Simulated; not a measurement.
This geometry of CH7BFNO (12 atoms, charge 0, multiplicity 1) is a first-order saddle point.

Computed with RKS PBE0/def2-SVP.

```xyz
12
Properties=species:S:1:pos:R:3
B 0.107 0.457 0.052
O -0.165 -0.248 1.487
H -1.033 -0.673 1.464
C 1.494 0.013 -0.572
H 1.479 -1.056 -0.838
H 1.707 0.578 -1.494
H 2.339 0.167 0.119
F -1.032 0.232 -0.703
N 0.018 1.868 0.734
H 0.873 2.414 0.790
H -0.738 2.450 0.382
H -0.247 0.902 1.656
```

Which two structures does it join? (They come from a converged band through this point; their orientation in space is the band's.)

Bonds broken: B1–O2, N9–H12. Bonds formed: O2–H12. CH7BFNO becomes CH5BFN + H2O.

Image 0:

```xyz
12
Properties=species:S:1:pos:R:3
B 0.032 0.213 0.191
O -0.218 -0.550 1.357
H -1.146 -0.800 1.388
C 1.450 -0.038 -0.509
H 1.456 -1.048 -0.950
H 1.667 0.670 -1.328
H 2.289 -0.002 0.205
F -1.063 0.276 -0.679
N 0.080 1.847 0.755
H 0.289 2.506 0.006
H -0.824 2.092 1.161
H 0.790 1.935 1.481
```

Image 8:

```xyz
12
Properties=species:S:1:pos:R:3
B 0.162 0.839 -0.331
O -0.281 -0.610 2.130
H -1.036 -0.787 1.557
C 1.495 0.141 -0.761
H 1.597 -0.794 -0.185
H 1.465 -0.137 -1.827
H 2.394 0.749 -0.581
F -1.020 0.278 -0.674
N 0.087 2.024 0.424
H 0.906 2.560 0.675
H -0.791 2.494 0.603
H -0.178 0.347 2.046
```

How far does it lie above each of them?

0.98 eV above the first and 0.45 eV above the second. This is the barrier of this one path; another mechanism may lie lower. The orbitals stay closed-shell, which can raise the energy where a bond breaks towards radicals; this wasn't checked here.

Time of the run: 6.3 min on 2 threads of Arm Neoverse V2, on a shared host, peak memory 0.22 GiB.
